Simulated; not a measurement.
Values are calculated unless marked as measured or tabulated.
Correlation energies from several functionals, in hartree. Species: N3+ [He] 2s2; Rg [Rn] 5f14 6d10 7s1; Hf4+ [Xe] 4f14; Bh [Rn] 5f14 6d5 7s2; As4+ [Ar] 3d10 4s1. Code: a radial shooting solver on a logarithmic mesh with Libxc functionals. Model: non-relativistic Kohn-Sham, PBE, spin-polarised, spherical densities, point nucleus. Every spin shell is full or empty, so the densities are truly spherical. Functionals are evaluated on that one density, not self-consistently.

| functional | N3+ | Rg | Hf4+ | Bh | As4+ |
|---|---|---|---|---|---|
| PW92 | -0.29214 | -12.087 | -7.1723 | -11.543 | -2.7568 |
| PZ | -0.29173 | -12.103 | -7.1766 | -11.554 | -2.7527 |
| P86 | -0.11443 | -8.2115 | -4.6798 | -7.8097 | -1.6405 |
| PW91 | -0.11329 | -7.8488 | -4.4735 | -7.4601 | -1.5754 |
| TPSS | -0.10062 | -7.3429 | -4.1586 | -6.9725 | -1.4474 |
| SCAN | -0.099984 | -7.4014 | -4.2044 | -7.0509 | -1.4470 |
| r2SCAN | -0.10031 | -7.4001 | -4.2205 | -7.0528 | -1.4566 |
| B95 | -0.12505 | -9.1889 | -5.1871 | -8.7275 | -1.7592 |
| Tao-Mo | -0.077272 | -7.2214 | -4.0627 | -6.8544 | -1.3824 |

Run times: 5 timed runs behind this needed 0.08 to 0.33 s of wall time each (median 0.23 s), on one thread (processor not recorded).
